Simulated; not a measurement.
The numbers below are computed, except where a source is named.
Trend from Tl3+ to U3+: ionisation energy by Delta-SCF between NIST ground configurations, and size. Code: a radial shooting solver on a logarithmic mesh with Libxc functionals. Model: Dirac Kohn-Sham, LDA (Slater exchange, Perdew-Wang correlation), spin-unpolarised, spherical densities, point nucleus; open shells fill j = l - 1/2 first.

species,configuration,configuration of the ion,IE (eV),NIST (eV),kind,-e(HOMO) (eV),outermost,<r> outermost (bohr),r at 0.001 e/bohr^3 (bohr)
Tl3+,[Xe] 4f14 5d10,[Xe] 4f14 5d9,51.065,51.14,exp.,43.659 (5d5/2),5d5/2,1.36,3.21
Pb3+,[Xe] 4f14 5d10 6s1,[Xe] 4f14 5d10,43.178,42.333,exp.,37.957 (6s1/2),6s1/2,2.09,3.38
Bi3+,[Hg],[Xe] 4f14 5d10 6s1,45.896,45.4,exp.,40.446 (6s1/2),6s1/2,2.01,3.45
Po3+,[Hg] 6p1,[Hg],37.764,36,theory,32.778 (6p1/2),6p1/2,2.20,3.60
At3+,[Hg] 6p2,[Hg] 6p1,40.335,39.650,semi-emp.,35.136 (6p1/2),6p1/2,2.11,3.65
Rn3+,[Hg] 6p3,[Hg] 6p2,38.051,37,theory,33.131 (6p3/2),6p3/2,2.23,3.72
Fr3+,[Hg] 6p4,[Hg] 6p3,40.396,39,theory,35.288 (6p3/2),6p3/2,2.14,3.73
Ra3+,[Hg] 6p5,[Hg] 6p4,42.703,41,theory,37.416 (6p3/2),6p3/2,2.06,3.72
Ac3+,[Rn],[Hg] 6p5,44.987,45,semi-emp.,39.527 (6p3/2),6p3/2,1.98,3.70
Th3+,[Rn] 5f1,[Rn],29.655,28.65,exp.,23.066 (5f5/2),6p3/2,1.93,3.68
Pa3+,[Rn] 5f2,[Rn] 5f1,31.404,30.9,semi-emp.,24.638 (5f5/2),6p3/2,1.89,3.64
U3+,[Rn] 5f3,[Rn] 5f2,33.029,37,exp.,26.085 (5f5/2),6p3/2,1.85,3.61

Reference values: NIST Atomic Spectra Database (exp. = measured, semi-emp. = semi-empirical, theory = theoretical value adopted there). Spin polarisation and multiplet splitting are left out, so open shells lie too high by an amount that depends on their filling.

Beside tabulated values, note that spin-unpolarised runs miss the spin-polarisation part of the exchange energy of open shells.

Time and hardware: 24 timed runs behind this took 0.19 to 0.23 s of wall time each (median 0.2 s), on one thread (processor not recorded).
